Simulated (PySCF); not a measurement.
Al(Cl)2(Me)(NH3) (CH6AlCl2N), SMILES N.[CH3][Al]([Cl])[Cl] (of its parts, which are bonded in the computed structure), neutral, multiplicity 1.

Geometry: PBE0-D3(BJ)/def2-SVP. The structure was generated by enumeration; whether it is a known compound was not checked.

Calculation: PBE/def2-TZVP run with PySCF.

The molecule is in vacuum.

```yaml
total_energy: -1258.93053 hartree
point_group: Cs
highest_occupied_level: -6.63 eV
lowest_empty_level: -1.13 eV
orbital_gap: 5.50 eV
dipole_moment: 5.87 D
quadrupole, principal values (traceless, Buckingham form, about the centre of nuclear charge): -11.90, -5.04, 16.93 D·Å
mean_static_polarisability: 72.2 bohr³ (10.70 Å³)
polarisability_principal_values: 66.9, 74.1, 75.7 bohr³
```
